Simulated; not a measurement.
`CC(C)N` + `FBF` → `CC(C)B(F)F` + NH₃  (formal exchange of groups at a C–N bond)

Isolated molecules relaxed with PBE0-D4/def2-TZVP; ΔE leaves out vibrations. CCSD(T)/CBS adds triple-zeta CCSD(T) − MP2 to the extrapolated MP2 energy (def2 sets, frozen cores). This one scheme is used for every species. DFT in def2-TZVPP. One conformer a species, not always the lowest.

`CC(C)N`:

```xyz
13

C     1.353    0.269   -0.162
C    -0.127    0.290    0.173
C    -0.961   -0.265   -0.967
N    -0.353   -0.524    1.362
H     1.950    0.672    0.661
H     1.681   -0.758   -0.346
H     1.562    0.869   -1.050
H    -0.423    1.342    0.326
H    -0.816    0.320   -1.878
H    -2.027   -0.246   -0.723
H    -0.679   -1.303   -1.167
H     0.172   -0.159    2.147
H    -1.331   -0.506    1.624
```

`FBF`:

Z-matrix (Å, degrees):
```
B
F 1 1.313
F 1 1.313 2 118.1
H 1 1.191 2 121.0 3 180.0
```

`CC(C)B(F)F`:

Z-matrix (Å, degrees):
```
C
C 1 1.527
H 1 1.093 2 110.8
H 1 1.091 2 111.9 3 -120.7
H 1 1.094 2 111.0 3 119.2
C 2 1.528 1 112.1 3 -57.5
B 2 1.565 1 113.0 3 173.6
H 2 1.104 1 107.4 3 60.2
H 6 1.094 2 111.0 1 -61.6
H 6 1.091 2 111.9 1 178.2
H 6 1.093 2 110.8 1 57.6
F 7 1.324 2 122.1 1 156.2
F 7 1.324 2 122.2 1 -25.8
```

NH₃:

Z-matrix (Å, degrees):
```
N
H 1 1.013
H 1 1.013 2 107.1
H 1 1.013 2 107.1 3 -114.5
```

```tsv
level	ΔE (kJ/mol)
B2PLYP	-60.1
CCSD(T)/def2-SVP	-53.0
```

Problem. What does CCSD(T)/CBS give? (An estimate is asked.)

Solution. Computed: -63.0 kJ/mol. The listed levels differ from it by 2.9, 10.0 kJ/mol.

Problem. What do rigid-rotor, harmonic-oscillator terms from PBE0-D4/def2-TZVP frequencies (298.15 K, 1 bar) make of the CCSD(T)/CBS value? (An estimate is asked.)

Solution. The program gave: ΔZPE = -2.5 kJ/mol, ΔH = -61.7 kJ/mol, ΔS = 6 J/(mol·K), ΔG = -63.5 kJ/mol. Modes under 50 cm⁻¹ make the entropy rough.

Largest T1 diagnostic among the species: 0.013.

At CCSD(T), def2-SVP lies +10.0 kJ/mol from the extrapolated value and def2-TZVPP +1.4 kJ/mol. Leaving LDA and LC-ωPBE aside and taking each functional with its dispersion term where it has one, the values, not all of them listed here, spread over 9.4 kJ/mol, from B97M-V to BLYP-D4. In def2-TZVPP, CCSD(T) changes the Hartree–Fock value by −6.5 kJ/mol (the triples alone add −0.0 kJ/mol) and MP2 changes it by −6.5 kJ/mol.

CCSD(T)/CBS has its own doubt, a few kJ/mol and more with outer-core shells, so smaller differences from it don't rank the levels.

Wall times of runs on species here (4 to 13 atoms): BLYP-D4/def2-TZVPP single point (4 runs), 0.46 to 2.1 s each; PBE0-D4/def2-TZVPP single point (4 runs), 0.46 to 2.6 s each; LC-wPBE/def2-TZVPP single point (3 runs), 0.75 to 2.4 s each; B97M-V/def2-TZVPP single point (4 runs), 1.2 to 9 s each; CCSD(T)/def2-TZVPP single point (4 runs), 1.6 s to 4.8 min each; PBE0-D4/def2-TZVP vibrational analysis (4 runs), 7.5 s to 2.8 min each. They ran on 2 to 4 threads of AMD EPYC 7R13 or Arm Neoverse V2 (where recorded). Some hosts were shared, so the times are rough. The program was a development build.
